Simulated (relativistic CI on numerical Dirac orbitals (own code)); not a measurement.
# Forbidden transitions in Fr⁵¹⁺

These numbers are calculated, not measured: Dirac-Coulomb-Breit CI, separate exchange-only KLI orbitals for each configuration, QED by a radiative potential, unscaled Slater integrals (own radial code, finite nucleus).

Configurations in the expansion (outside the closed core [Ar] 3d10): 4s2.4p6, 4s2.4p5.4d, 4s2.4p5.4f, 4s.4p6.4d, 4s.4p6.4f, 4p6.4d.4f, 4s2.4p5.5s, 4p6.4d2, 4p5.4d3, 4p5.4d2.4f, 4p5.4d2.5s, 4p6.4f2, 4p5.4d.4f2, 4p5.4f3, 4p5.4f2.5s. Double excitations out of closed p, d and f shells are left out; levels of such configurations are missing from the list, as are those of other unlisted configurations, and high levels can miss mixing partners.

| λ vac (Å) | Lower | Upper | Type | A (s⁻¹) | log gf |
| --- | --- | --- | --- | --- | --- |
| 10.677 | 4s2.4p5.4d 3F°_4 [6] | 4p5.4d3 3H°_6 [60] | E2 | 1.77e+06 | -6.41 |
| 14.241 | 4s2.4p5.4d 3P°_0 [2] | 4s2.4p5.5s 3P°_2 [34] | E2 | 5.15e+08 | -4.11 |
| 14.326 | 4s2.4p5.4d 3F°_2 [10] | 4s2.4p5.5s 3P°_0 [45] | E2 | 5.01e+09 | -3.81 |
| 14.355 | 4s2.4p5.4d 3P°_1 [3] | 4s2.4p5.5s 3P°_2 [34] | E2 | 1.48e+09 | -3.64 |
| 14.401 | 4s2.4p5.4d 3F°_3 [4] | 4s2.4p5.5s 3P°_2 [34] | E2 | 1.46e+09 | -3.64 |
| 14.433 | 4s2.4p5.4d 3D°_2 [5] | 4s2.4p5.5s 3P°_2 [34] | E2 | 1.79e+09 | -3.55 |
| 15.124 | 4s2.4p5.4d 3F°_4 [6] | 4s2.4p5.5s 3P°_2 [34] | E2 | 4.00e+09 | -3.16 |
| 15.146 | 4s2.4p5.4d 3P°_2 [12] | 4s2.4p5.5s 3P°_0 [45] | E2 | 6.61e+09 | -3.64 |
| 15.185 | 4s2.4p5.4d 1D°_2 [7] | 4s2.4p5.5s 3P°_2 [34] | E2 | 5.71e+08 | -4.01 |
| 15.314 | 4s2.4p5.4d 3D°_3 [8] | 4s2.4p5.5s 3P°_2 [34] | E2 | 1.68e+09 | -3.53 |
| 18.184 | 4s2.4p5.4f 3D_2 [15] | 4p6.4d2 3P_0 [37] | E2 | 5.84e+07 | -5.54 |
| 19.416 | 4s.4p6.4d 1D_2 [25] | 4p6.4d2 1S_0 [44] | E2 | 2.12e+09 | -3.92 |
| 19.480 | 4s.4p6.4d 3D_3 [24] | 4p6.4d2 1D_2 [43] | E2 | 4.37e+08 | -3.91 |
| 19.585 | 4s.4p6.4d 3D_1 [22] | 4p6.4d2 3P_1 [41] | E2 | 8.94e+08 | -3.81 |
| 19.616 | 4s.4p6.4d 3D_3 [24] | 4p6.4d2 3F_4 [42] | E2 | 1.20e+09 | -3.21 |
| 19.645 | 4s.4p6.4d 3D_1 [22] | 4p6.4d2 3P_2 [39] | E2 | 6.11e+08 | -3.75 |
| 19.674 | 4s.4p6.4d 3D_2 [23] | 4p6.4d2 3P_1 [41] | E2 | 1.16e+08 | -4.70 |
| 19.678 | 4s.4p6.4d 3D_2 [23] | 4p6.4d2 1G_4 [40] | E2 | 7.91e+08 | -3.38 |
| 19.734 | 4s.4p6.4d 3D_2 [23] | 4p6.4d2 3P_2 [39] | E2 | 3.11e+08 | -4.04 |
| 19.809 | 4s.4p6.4d 1D_2 [25] | 4p6.4d2 1D_2 [43] | E2 | 1.55e+09 | -3.34 |
| 19.814 | 4s.4p6.4d 3D_1 [22] | 4p6.4d2 3F_3 [38] | E2 | 3.75e+08 | -3.81 |
| 19.905 | 4s.4p6.4d 3D_2 [23] | 4p6.4d2 3F_3 [38] | E2 | 6.57e+08 | -3.56 |
| 19.949 | 4s.4p6.4d 1D_2 [25] | 4p6.4d2 3F_4 [42] | E2 | 7.35e+08 | -3.40 |
| 20.981 | 4s.4p6.4d 3D_3 [24] | 4p6.4d2 3P_1 [41] | E2 | 6.43e+08 | -3.89 |
| 20.985 | 4s.4p6.4d 3D_3 [24] | 4p6.4d2 1G_4 [40] | E2 | 3.23e+08 | -3.72 |
| 20.995 | 4s.4p6.4d 3D_2 [23] | 4p6.4d2 3P_0 [37] | E2 | 1.37e+09 | -4.04 |
| 21.049 | 4s.4p6.4d 3D_3 [24] | 4p6.4d2 3P_2 [39] | E2 | 5.25e+08 | -3.76 |
| 21.244 | 4s.4p6.4d 3D_3 [24] | 4p6.4d2 3F_3 [38] | E2 | 3.89e+08 | -3.74 |
| 21.317 | 4s.4p6.4d 3D_1 [22] | 4p6.4d2 3F_2 [36] | E2 | 4.27e+08 | -3.84 |
| 21.368 | 4s.4p6.4d 1D_2 [25] | 4p6.4d2 1G_4 [40] | E2 | 4.63e+08 | -3.55 |
| 21.423 | 4s.4p6.4d 3D_2 [23] | 4p6.4d2 3F_2 [36] | E2 | 8.30e+08 | -3.54 |
| 21.636 | 4s.4p6.4d 1D_2 [25] | 4p6.4d2 3F_3 [38] | E2 | 1.66e+08 | -4.09 |
| 54.399 | 4s2.4p5.4d 3F°_4 [6] | 4s2.4p5.4d 3F°_3 [13] | E2 | 2.89e+06 | -5.05 |
| 54.399 | 4s2.4p5.4d 3F°_4 [6] | 4s2.4p5.4d 3F°_3 [13] | M1 | 6.50e+07 | -3.69 |
| 55.184 | 4s2.4p5.4d 3F°_4 [6] | 4s2.4p5.4d 3P°_2 [12] | E2 | 7.16e+06 | -4.79 |
| 55.197 | 4s2.4p5.4d 1D°_2 [7] | 4s2.4p5.4d 3F°_3 [13] | E2 | 3.25e+06 | -4.98 |
| 55.197 | 4s2.4p5.4d 1D°_2 [7] | 4s2.4p5.4d 3F°_3 [13] | M1 | 8.00e+06 | -4.59 |
| 55.919 | 4s2.4p5.4d 3P°_1 [3] | 4s2.4p5.4d 3F°_2 [10] | M1 | 4.59e+06 | -4.97 |
| 56.006 | 4s2.4p5.4d 1D°_2 [7] | 4s2.4p5.4d 3P°_2 [12] | M1 | 3.81e+07 | -4.05 |
| 56.623 | 4s2.4p5.4d 3F°_3 [4] | 4s2.4p5.4d 3F°_2 [10] | M1 | 6.66e+07 | -3.80 |
| 56.939 | 4s2.4p5.4d 3D°_3 [8] | 4s2.4p5.4d 3F°_3 [13] | M1 | 2.65e+07 | -4.05 |
| 57.125 | 4s2.4p5.4d 3D°_2 [5] | 4s2.4p5.4d 3F°_2 [10] | E2 | 3.44e+06 | -5.07 |
| 57.125 | 4s2.4p5.4d 3D°_2 [5] | 4s2.4p5.4d 3F°_2 [10] | M1 | 2.36e+07 | -4.24 |
| 57.799 | 4s2.4p5.4d 3D°_3 [8] | 4s2.4p5.4d 3P°_2 [12] | M1 | 2.91e+07 | -4.14 |
| 64.438 | 4s2.4p5.4d 1P°_1 [9] | 4s2.4p5.4d 3P°_2 [12] | M1 | 2.63e+07 | -4.09 |

Terms are leading LS components. Brackets give the number of a level in order of energy, since labels repeat. The list gives strong lines, with weight on those to low levels, among the lowest 200 of 1757 levels, so that lines to higher ones, which can be the strongest, are missing. Levels whose partners in the same complex of configurations lie outside the list can be far off, and so can their lines. Rates are taken at the computed energies, electric ones in the length gauge.

At this charge energies of transitions that change n are usually good to better than 1 %, and those within a shell (Δn = 0) to a few per cent.

Question: From the table, what is the radiative lifetime of 4s2.4p5.5s 3P°_2?

Answer: The listed rates from this level add up to about 1.15e+10 s⁻¹, 100 % of its decay; with all channels τ = 8.68e-11 s.

LS names give the leading component of a level, which can be under half, so a name can repeat, a term be missing and a line seem to break the LS rules.

The calculation behind this took 1.9 s of wall time on one thread of AMD EPYC 7R43 (Zen 3). The host was shared with other jobs.
